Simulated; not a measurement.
The gradient vanishes at this geometry of [H3O4Si]−.

```xyz
8

O     -0.7323     2.0459     0.0000
Si    -0.2978     0.5488     0.0000
O      0.1669    -1.1650     0.0000
O     -1.8873    -0.1299     0.0000
O      1.4217     0.9231     0.0000
H      1.1097    -1.3253     0.0000
H     -1.8220    -1.0880     0.0000
H      2.0410     0.1903     0.0000
```
Charge -1, spin multiplicity 1.

Task: A frequency calculation with PBE0/def2-TZVPD, restricted follows. What does it show?

Result: First-order saddle, 253i cm⁻¹. Modes (cm⁻¹): 253i, 42, 379, 446, 451, 481 (the lowest ones). The lowest imaginary mode moves mainly H8, H6. Stepping along it and relaxing lowers the energy by 65.8 kcal/mol: the bonds are kept (that point against this one: O–Si 1.56/1.68 against 1.56/1.73/1.76/1.78 Å; sorted bond angles differing by up to 64°), and the point group is then C3 (minimum).
